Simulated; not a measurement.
An input meant for the cluster Sn3H4 (charge 0, singlet).

```yaml
crystal:
  periodic: [false, false, false]
  atoms:
    - {symbol: Sn, position_ang: [0.611090, -0.298244, -0.977751]}
    - {symbol: Sn, position_ang: [-1.161975, -0.649969, -0.063704]}
    - {symbol: Sn, position_ang: [0.211322, 0.520418, 0.667224]}
    - {symbol: H, position_ang: [-1.240004, 0.530926, 0.244325]}
    - {symbol: H, position_ang: [1.151068, -0.240871, 0.028698]}
    - {symbol: H, position_ang: [-0.430410, -0.586862, 0.924048]}
    - {symbol: H, position_ang: [0.515770, 0.933857, -0.803265]}
basis:
  gaussian: {orbitals: def2-mTZVPP, fitting: {mean_field: def2-universal-jkfit}}
hamiltonian: {xc: {name: revPBE0}}
output: {forces: true}
```

```sh
$ dft run in.yaml --threads 4 --pin off --events-out ev --progress --plain --max-ram 3916MiB
```

Shortened log:

```
Functional definition: revPBE0
726 factors; integrals over basis functions are off by at most 4.3e-1 eV
mean field evaluation 1: about -17507.7819 eV, gradient 2.1e1 eV
mean field evaluation 2: about -17508.2391 eV, gradient 1.8e1 eV
mean field evaluation 4: about -17508.9989 eV, gradient 8.0e-1 eV
mean field evaluation 8: about -17509.0077 eV, gradient 1.6e-2 eV
mean field -17509.00768574 eV, -643.4441644191 hartree, gradient 7.7e-5 eV, S^2 0.000000; 0 other end points of the search recorded, 0 dependent functions left out
reference -17509.00772407 eV, -643.4441658281 hartree; 35, 35 occupied and 93, 93 virtual orbitals, 726 factors
Total energy: -17509.00772407 eV, -643.4441658281 hartree
Atom 0 at     0.611090    -0.298244    -0.977751 Å, force    18.421604   -32.091991   -74.500907 eV/Å
Atom 1 at    -1.161975    -0.649969    -0.063704 Å, force   -54.480192   -44.261249   -21.351512 eV/Å
Atom 2 at     0.211322     0.520418     0.667224 Å, force    17.963230    53.461137    55.187157 eV/Å
Atom 3 at    -1.240004     0.530926     0.244325 Å, force    -9.128396    20.675612     3.665735 eV/Å
Atom 4 at     1.151068    -0.240871     0.028698 Å, force    23.344622    -5.545075    20.024568 eV/Å
Atom 5 at    -0.430410    -0.586862     0.924048 Å, force     3.370530   -12.886134    20.730419 eV/Å
Atom 6 at     0.515770     0.933857    -0.803265 Å, force     0.508601    20.647700    -3.755460 eV/Å
Dipole moment:     0.045402     0.149816     0.178634 e Å
```

Task: Something in this input is off. What?

Result: The geometry is squeezed to about two thirds of its size. The calculation finished and met its thresholds. The result belongs to that input, not to the species as meant.

Cost: the run behind this (7 atoms in its input) needed 1.4 s on 4 threads of Arm Neoverse V2. The host was shared, so the time is rough. The program was a development build.
